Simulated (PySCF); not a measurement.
PySCF 2.14.0 with density-fitted response routines calculation with shieldings: GIAO PBE0/pcSseg-1 and coordinates at the GFN2-xTB level; averaged over atoms made equivalent by symmetry, fast rotation or ring inversion, a single conformation, no solvent model, relativity neglected.

δ = σ(ref) − σ, references computed at the same level: 1H, 13C vs TMS. Acid and N–H amide carbonyl carbons lie up to 10 ppm further downfield in solution (hydrogen bonding). Shifts are as computed. Against solution values, carbons near 30 ppm lie about +3 ppm off and those near 130 ppm about +5 ppm. Of 1309 compounds with measured shifts, 239 miss one by over three times the rms of a fit or turn the order of signals round; such compounds aren't used in these exercises. OH and NH positions are gas-phase values without hydrogen bonding to other molecules.

Question: Order these molecules by the shift of their most shielded carbon-bound hydrogen, lowest δ first.
A. C/C=C(\C)C[SiH3]
B. C[C@@H]1NC(=O)[Si@H]1N
C. C=C(C)[SiH](C)C

Answer: C (0.15 ppm, hydrogen on a methyl carbon bonded to Si), B (1.33 ppm, hydrogen on a methyl carbon), A (1.65 ppm, hydrogen on an allylic methyl carbon).

Question: Order these molecules by the shift of their most deshielded carbon, lowest δ first.
A. C=C(C)[SiH](C)C
B. CC(C)[C@H]1C[SiH2]1
C. C[C@@H]1NC(=O)[Si@H]1N
D. C/C=C(\C)C[SiH3]

Answer: B (37.0 ppm, sp3 CH), D (143.4 ppm, fully substituted alkene carbon), A (155.1 ppm, fully substituted alkene carbon), C (179.5 ppm, carbonyl carbon).

Question: How many 13C and 1H signals does each give (equivalence by symmetry and fast rotation, but not about amide C–N or C=N bonds)? `C/C=C(\C)C[SiH3]`, `C[C@@H]1NC(=O)[Si@H]1N`, `C=C(C)[SiH](C)C`, `CC(C)[C@H]1C[SiH2]1`

Answer: C/C=C(\C)C[SiH3]: 5 C, 5 H; C[C@@H]1NC(=O)[Si@H]1N: 3 C, 5 H; C=C(C)[SiH](C)C: 4 C, 5 H; CC(C)[C@H]1C[SiH2]1: 5 C, 8 H.

Timing: 4 timed runs behind this (PBE0/pcSseg-1 NMR shielding; inputs of 15 to 18 atoms) took 38 to 53 s of wall time each, on one thread of Arm Neoverse N1 or Intel Xeon at 2.5 GHz. The hosts were shared with other jobs.
